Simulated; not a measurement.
Species: Pt4+. Configuration: [Xe] 4f14 5d6. All-electron calculation, Dirac Kohn-Sham, PBE, spin-unpolarised, spherical densities, point nucleus; open shells fill j = l - 1/2 first. Program: a radial shooting solver on a logarithmic mesh with Libxc functionals.

Spin-orbit splittings of the eigenvalues, e(l+1/2) - e(l-1/2), with zeta = 2 splitting/(2l+1) and mean radii in bohr:

shell	occ.	splitting (eV)	zeta (eV)	<r> j=l-1/2	<r> j=l+1/2
2p	6	1729	1153	0.05906	0.06749
3p	6	380.1	253.4	0.1768	0.1923
3d	10	81.92	32.77	0.1676	0.1723
4p	6	90.54	60.36	0.4179	0.4517
4d	10	16.84	6.734	0.4616	0.4729
4f	14	3.460	0.9886	0.5116	0.5188
5p	6	15.41	10.28	1.022	1.112
5d	6	1.777	0.7109	1.411	1.450
6p	0	2.507	1.672	2.510	2.685

Cost: the calculation behind this took 0.26 s on one thread of Arm Neoverse N1. The host was shared with other jobs.
